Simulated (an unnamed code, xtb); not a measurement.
Final energies of Ge2H10Si2 (drawn as [SiH3][SiH]([GeH3])[GeH3]), multiplicity 1 in kcal/mol relative to the start "positions of Si2 and Ge3 exchanged", each level at its own relaxed geometry (xtb for GFN2-xTB, else the unnamed code in def2-TZVP; the unnamed code runs restricted). An optimiser finds the nearest stationary point, so a lower structure may exist.

The structure taken as zero, at PBE0/def2-TZVP:

```xyz
14

Si     0.0057     2.1152    -0.8431
Si    -1.9710    -1.1261     0.1797
Ge    -0.0558     0.2249     0.6048
Ge     1.9712    -1.0909     0.3523
H     -1.2174     2.9445    -0.6749
H      0.0807     1.6568    -2.2560
H      1.1983     2.9538    -0.5497
H     -0.1181     0.7236     2.0646
H     -3.2192    -0.3375     0.3589
H     -1.9224    -1.6312    -1.2184
H     -2.0007    -2.2890     1.1063
H      1.9573    -2.2942     1.3103
H      3.2125    -0.2346     0.6552
H      2.0789    -1.6152    -1.0898
```
Charge 0, spin multiplicity 1.

```csv
start,ends at PBE0 as,GFN2-xTB,PBE,PBE0
all coordinates scaled by 0.85,same bonds (Cs),19.4,5.3,5.6
positions of Si2 and Ge3 exchanged,[SiH3][GeH]([SiH3])[GeH3] (Cs),0.0,0.0,0.0
```
